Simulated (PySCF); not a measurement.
Predicted microwave data (PBE0-D3(BJ)/def2-SVP geometry optimisation, gas phase in PySCF 2.14.0) for one isomer of C2H8BN:

* Rotational constants: A = 22268, B = 4214, C = 4137 MHz
* Dipole components: |μa| = 1.99 D, |μb| = 0.15 D, |μc| = 1.05 D
* Inertial defect: -20.44 u·Å²
* κ: -0.99

Question: Which structure is it? (One computed conformer of each.)
A. `BN(C)C`
B. `[BH2:1][NH:2][CH2:3][CH3:4]` with B1–N2–C3–C4 118°
C. `[CH3:1][CH2:2][BH:3][NH2:4]` with C1–C2–B3–N4 127°

Answer: B. It is BNCC, a near-prolate asymmetric top, point group C1. The candidates at the same level (rigid rotor, commonest isotopes):

| SMILES | A (MHz) | B (MHz) | C (MHz) | μa (D) | μb (D) | μc (D) | Δ (u·Å²) | point group | rotor |
| --- | --- | --- | --- | --- | --- | --- | --- | --- | --- |
| BNCC | 22268 | 4214 | 4137 | 1.99 | 0.15 | 1.05 | -20.44 | C1 | near-prolate asymmetric top |
| BN(C)C | 9144 | 9079 | 4834 | 0.04 | 2.13 | 0.00 | -6.38 | C2v | near-oblate asymmetric top |
| CCBN | 22858 | 3696 | 3586 | 1.50 | 0.79 | 0.77 | -17.92 | C1 | near-prolate asymmetric top |

`CCBN` has C 13 % too low; `BN(C)C` has B 115 % too high. No structure here is proved a minimum.

Run times: 3 timed runs behind this (PBE0-D3(BJ)/def2-SVP geometry optimisation; inputs of 12 atoms) took 18 to 44 s of wall time each, on one thread of various Arm Neoverse and Intel Xeon processors. The hosts were shared with other jobs, which can slow a run.
